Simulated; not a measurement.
Values are calculated unless marked as measured or tabulated.
Species: neutral hydrogen. Configuration: 1s1.

Code: a radial shooting solver on a logarithmic mesh with Libxc functionals. Model: Dirac Kohn-Sham, exchange-only B88, spin-unpolarised, spherical densities, point nucleus.

Energy parts (hartree):
total: -0.44930
kinetic: 0.44931
electron-nucleus: -0.94615
Hartree: 0.28882
exchange: -0.24128

Orbitals (lengths in bohr, moments of r in powers of bohr; r(max) is where P^2 peaks; r(90%) holds 90 % of the orbital's charge):
1s1/2: occ. 1; eigenvalue (hartree) -0.22047; <r> 1.646; r(max) 1.016; r(90%) 2.99

The highest occupied level is 1s1/2 at -5.999 eV. Summed over all electrons, <r^2> = 3.736 bohr^2, which gives a Langevin (diamagnetic) susceptibility term of -2.96 x 10^-6 cm^3/mol. The density falls to 0.001 e/bohr^3 at r = 3.00 bohr. For comparison, the ionisation energy in NIST's Atomic Spectra Database is 13.598 eV (theoretical). In exact Kohn-Sham theory the highest level is minus the ionisation energy, but local and semilocal functionals leave it too shallow, through self-interaction and a potential that decays too fast; potentials with the right tail come closer.

Beside tabulated values, note that spin-unpolarised runs miss the spin-polarisation part of the exchange energy of open shells.

The calculation behind this took 0.04 s (wall time) on one thread (processor not recorded).
